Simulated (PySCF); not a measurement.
Numbering as in the mapped SMILES `[N:1]#[C:2]/[C:3]([SiH3:4])=[CH:5]/[SiH3:6]`. Hydrogens are named by the atom that carries them.

Geometry: PBE0-D3(BJ)/def2-SVP; GIAO shifts from PySCF 2.14.0 with density-fitted response routines, gas phase, non-relativistic, averaged over equivalent atoms.

At B97-D/pcSseg-1 (151 basis functions, 19 s wall time on 1 thread of an Arm Neoverse V2, shared host):
| atoms | δ (ppm) |
| --- | --- |
| N1 | 310.5 |
| C5 | 160.7 |
| C3 | 128.2 |
| C2 | 119.8 |
| Si4 | -68.4 |
| Si6 | -76.7 |
| H(C5) | 7.54 |
| H(Si4) | 4.28 |
| H(Si6) | 4.18 |

Scale: NH3 for $^{15}$N (σ = 260.85 ppm); $^{13}$C (σ = 179.17 ppm) and $^{29}$Si (σ = 347.23 ppm) and $^{1}$H (σ = 31.41 ppm) vs TMS (reference shieldings calculated alike).

Question: Predict the values at BLYP/pcSseg-1 on the same geometry.

Answer: 
```csv
atoms,δ at BLYP/pcSseg-1,change
N1,326.6,+16.1
C5,166.4,+5.7
C3,133.6,+5.4
C2,122.7,+2.9
Si4,-73.5,-5.1
Si6,-82.6,-5.9
H(C5),7.52,-0.02
H(Si4),4.32,+0.04
H(Si6),4.22,+0.04
```

Scale: NH3 for $^{15}$N (262.57 ppm); $^{13}$C (175.31 ppm) and $^{29}$Si (323.46 ppm) and $^{1}$H (31.36 ppm) against TMS (reference shieldings calculated alike).

The largest change is at N1 (nitrile nitrogen). Cost: 151 basis functions, 19 s wall time on 1 thread of an Arm Neoverse V2, shared host. The order of the carbon signals is the same at both levels.

Experimental scales use liquid or dissolved standards, which lie at an offset from isolated NH3 (liquid NH3: subtract about 20 ppm). Unscaled 15N shifts of sp2 nitrogen come out 20 to 40 ppm too high even then.
